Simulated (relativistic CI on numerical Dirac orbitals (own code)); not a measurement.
## Slater and spin-orbit integrals, Fm18+

These numbers are calculated, not measured: Dirac-Coulomb-Breit CI, orbitals from a KLI potential per configuration, model QED (radiative potential, 1s self-energy scaled to tabulated hydrogen-like ionisation energies), unscaled Slater integrals (own radial code, finite nucleus).

Slater integrals F^k, G^k are unscaled and averaged over j, outside the closed core [Xe] 4f14; ζ comes from projecting the Hamiltonian with its Breit term on Σ l·s of the shell.

- 5d10.5f2.6s2: F^2(5f,5f) = 126640, F^4(5f,5f) = 85735, F^6(5f,5f) = 64244, ζ(5f) = 6890.4 cm⁻¹; <r>(5f) = 0.8127, <r^2>(5f) = 0.7515 (bohr units).
- 5d10.5f.6s2.6p: ζ(5f) = 7148.4, F^2(5f,6p) = 84798, G^2(5f,6p) = 39646, G^4(5f,6p) = 33054, ζ(6p) = 173830 cm⁻¹; <r>(5f) = 0.807, <r^2>(5f) = 0.741, <r>(6p) = 1.164, <r^2>(6p) = 1.504 (bohr units).
- 5d10.5f4: F^2(5f,5f) = 125790, F^4(5f,5f) = 85147, F^6(5f,5f) = 63788, ζ(5f) = 6641.8 cm⁻¹; <r>(5f) = 0.8192, <r^2>(5f) = 0.7631 (bohr units).

Averages of the first 10 configurations, taken without configuration mixing, which lowers the lowest level and can move excited configurations by several eV; other configurations of the list can lie among them:

```json
{"Configuration": "5d10.5f2.6s2", "Parity": "even", "States": "91", "Average energy above the lowest level (eV)": "5.7"}
{"Configuration": "5d10.5f.6s2.6p", "Parity": "even", "States": "84", "Average energy above the lowest level (eV)": "31.6"}
{"Configuration": "5d10.5f4", "Parity": "even", "States": "1001", "Average energy above the lowest level (eV)": "58.4"}
{"Configuration": "5d10.5f3.6s", "Parity": "odd", "States": "728", "Average energy above the lowest level (eV)": "31.0"}
{"Configuration": "5d10.5f2.6s.6p", "Parity": "odd", "States": "1092", "Average energy above the lowest level (eV)": "56.8"}
{"Configuration": "5d10.5f.6s.6p2", "Parity": "odd", "States": "420", "Average energy above the lowest level (eV)": "84.8"}
{"Configuration": "5d10.5f3.6p", "Parity": "even", "States": "2184", "Average energy above the lowest level (eV)": "84.1"}
{"Configuration": "5d10.5f2.6s.6d", "Parity": "even", "States": "1820", "Average energy above the lowest level (eV)": "119.4"}
{"Configuration": "5d10.5f.6s2.5g", "Parity": "odd", "States": "252", "Average energy above the lowest level (eV)": "139.8"}
{"Configuration": "5d10.6s2.6p.6d", "Parity": "odd", "States": "60", "Average energy above the lowest level (eV)": "124.6"}
```

Time and hardware: the calculation behind this took 5.2 s of wall time on one thread of Arm Neoverse N1. The host was shared, so the time is rough.
